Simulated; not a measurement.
Consider the ligand exchange at a B–C bond: `O=CBO[SiH3]` + H–F → `FBO[SiH3]` + `C=O`.

Calculated with an electronic-structure code (gas phase, PBE0-D4/def2-TZVP geometries, no zero-point term in ΔE). CCSD(T)/CBS adds triple-zeta CCSD(T) − MP2 to the extrapolated MP2 energy (def2 sets, frozen cores). This one scheme is used for every species. DFT in def2-TZVPP. B3LYP here is the variant with VWN-RPA as its local correlation; programs differ in this. HSE06 is defined as in plane-wave codes. Each species was taken in one conformer, which may not be the lowest.

`O=CBO[SiH3]`:

```xyz
10

O    -0.745    0.536   -1.454
C    -1.384   -0.352   -0.931
B    -0.840   -0.988    0.449
O     0.295   -0.482    0.928
Si    1.350    0.719    0.416
H    -2.321   -0.697   -1.419
H    -1.406   -1.869    1.032
H     0.682    2.039    0.396
H     1.969    0.366   -0.881
H     2.400    0.727    1.465
```

H–F:

```xyz
2

F     0.455   -0.064    0.019
H    -0.455    0.064   -0.019
```

`FBO[SiH3]`:

Cartesian coordinates in Å:
```
F -1.257 0.659 2.344
B -0.706 -0.055 1.376
O -0.205 0.594 0.313
Si 0.549 0.109 -1.079
H -0.676 -1.248 1.488
H 1.894 0.729 -1.110
H 0.664 -1.371 -1.108
H -0.260 0.583 -2.225
```

`C=O`:

```xyz
4

C     0.001    0.001    0.005
O    -0.181   -0.149   -1.167
H     1.019    0.058    0.439
H    -0.839    0.090    0.723
```

```tsv
level	ΔE (kJ/mol)	difference from CCSD(T)/CBS
LDA (SPW92)	-146.9	2.6
PBE-D4	-148.0	1.5
revPBE-D4	-142.8	6.7
BLYP-D4	-154.3	-4.8
r2SCAN-D4	-159.7	-10.2
B97M-V	-165.7	-16.2
PBE0-D4	-151.7	-2.2
B3LYP-D4	-158.0	-8.5
r2SCANh-D4	-160.1	-10.6
r2SCAN0-D4	-160.6	-11.1
HSE06-D4	-152.0	-2.5
BHLYP-D4	-164.1	-14.6
CAM-B3LYP-D4	-162.0	-12.5
ωB97X-V	-156.4	-6.9
ωB97M-V	-155.4	-5.9
PBE-QIDH	-156.6	-7.1
PBE	-153.8	-4.3
revPBE	-157.7	-8.2
BLYP	-166.7	-17.2
r2SCAN	-161.2	-11.7
PBE0	-156.7	-7.2
B3LYP	-167.3	-17.8
r2SCANh	-161.6	-12.1
HSE06	-156.7	-7.2
BHLYP	-171.4	-21.9
CAM-B3LYP	-167.1	-17.6
LC-ωPBE	-157.7	-8.2
RPA@PBE/def2-TZVPP	-152.4	-2.9
HF/def2-SVP	-184.4	-34.9
MP2/def2-SVP	-169.3	-19.8
CCSD(T)/def2-SVP	-167.6	-18.1
HF/def2-TZVPP	-184.6	-35.1
SCS-MP2/def2-TZVPP	-158.6	-9.1
CCSD/def2-TZVPP	-158.6	-9.1
CCSD(T)/def2-TZVPP	-154.3	-4.8
HF/def2-QZVPP	-185.2	-35.7
SCS-MP2/def2-QZVPP	-156.3	-6.8
HF/CBS(def2)	-185.3	-35.8
MP2/CBS(def2)	-149.4	0.1
CCSD/CBS(def2)	-153.8	-4.3
CCSD(T)/CBS	-149.5	0
```

(1) What do rigid-rotor, harmonic-oscillator terms from PBE0-D4/def2-TZVP frequencies (298.15 K, 1 bar) make of the CCSD(T)/CBS value? (Estimate.)

Largest T1 diagnostic among the species: 0.015.

Answers

(1) Computed: ΔZPE = +1.9 kJ/mol, ΔH = -148.2 kJ/mol, ΔS = 30 J/(mol·K), ΔG = -157.1 kJ/mol.

Leaving LDA and LC-ωPBE aside and taking each functional with its dispersion term where it has one, the values spread over 22.9 kJ/mol, from B97M-V to revPBE-D4. LDA lies +6.8 kJ/mol from PBE without D4. At CCSD(T), def2-SVP lies −18.1 kJ/mol from the extrapolated value and def2-TZVPP −4.8 kJ/mol.

CCSD(T)/CBS has its own doubt, a few kJ/mol and more with outer-core shells, so smaller differences from it don't rank the levels.

Wall times of runs on species here (2 to 10 atoms): HSE06-D4/def2-TZVPP single point, 0.45 s on 2 threads; PBE0-D4/def2-TZVPP single point (4 runs), 0.15 to 3.4 s each on 2 to 4 threads; B3LYP-D4/def2-TZVPP single point (4 runs), 0.25 to 4.9 s each on 2 to 4 threads; r2SCAN-D4/def2-TZVPP single point (4 runs), 0.5 to 4.8 s each on 2 to 4 threads; wB97M-V/def2-TZVPP single point (4 runs), 0.55 to 13 s each on 2 to 4 threads; PBE0-D4/def2-TZVP vibrational analysis (4 runs), 1.2 s to 2.2 min each on 2 to 4 threads. The processor was AMD EPYC 7R13 (where recorded). Some hosts were shared, and the program was a development build.
